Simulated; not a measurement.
Reactions of CH$_{6}$AlFSSi (`F[CH]([SiH3])[AlH][SH]`).

Gas-phase electronic energies from the program, PBE0-D4/def2-TZVP geometries. CBS: MP2 limit from def2 TZ/QZ plus the TZ coupled-cluster correction, frozen cores. This one scheme is used for every species. Functionals use def2-TZVPP. def2 core potentials past Kr. For Br, Sb outer-core shells are correlated without core-valence functions, which leaves a few kJ/mol of doubt a bond. Scalar relativity is left out up to krypton. One conformer a species, not always the lowest. Close contacts that the SMILES don't draw, and that count in the energies: Al···Cl 2.52 Å in `[SiH3][CH](Cl)[AlH][SH]`.

```
                                                                             reaction  CCSD(T)/CBS(def2) (kcal/mol)
  `F[CH]([SiH3])[AlH][SH]` + `[F][SbH][F]` → `[F][AlH][CH](F)[SiH3]` + `[F][SbH][SH]`                             ?
                     `F[CH]([SiH3])[AlH][SH]` + `C=N` → `C=[N][AlH][SH]` + `FC[SiH3]`                         -18.3
`F[CH]([SiH3])[AlH][SH]` + `[F][AlH][Br]` → `[SH][AlH][Br]` + `[F][AlH][CH](F)[SiH3]`                             ?
                     `F[CH]([SiH3])[AlH][SH]` + HCl → `[SiH3][CH](Cl)[AlH][SH]` + H–F                         -16.3
                       `F[CH]([SiH3])[AlH][SH]` + H–F → `[F][AlH][CH](F)[SiH3]` + H₂S                         -15.2
                          `F[CH]([SiH3])[AlH][SH]` + H₂ → `F[CH]([AlH2])[SiH3]` + H₂S                          26.1
                   `F[CH]([SiH3])[AlH][SH]` + SiH₄ → `F[CH]([SiH3])[AlH][SiH3]` + H₂S                          28.8
                        `F[CH]([SiH3])[AlH][SH]` + H₂S → `[SH][AlH][SH]` + `FC[SiH3]`                         -28.9
```

(1) Fill in the missing values. (Best estimate.)

Largest T1 diagnostic: 0.015, for `[F][SbH][F]`.

Results:

(1) Computed: `F[CH]([SiH3])[AlH][SH]` + `[F][SbH][F]` → `[F][AlH][CH](F)[SiH3]` + `[F][SbH][SH]`: -16.5 kcal/mol; `F[CH]([SiH3])[AlH][SH]` + `[F][AlH][Br]` → `[SH][AlH][Br]` + `[F][AlH][CH](F)[SiH3]`: +0.4 kcal/mol.

Wall times of runs on species here (2 to 13 atoms): PBE0-D4/def2-TZVPP single point (18 runs), 0.05 to 5.5 s each; PBE0-D4/def2-TZVP relaxation (18 runs), 0.15 to 62 s each; CCSD(T)/def2-TZVPP single point (18 runs), 0.1 s to 3.7 min each; PBE0-D4/def2-TZVP vibrational analysis (15 runs), 0.15 s to 4 min each. They ran on 2 to 4 threads of various AMD EPYC, Arm Neoverse and Intel Xeon processors (where recorded). Some hosts were shared, and the program was a development build.
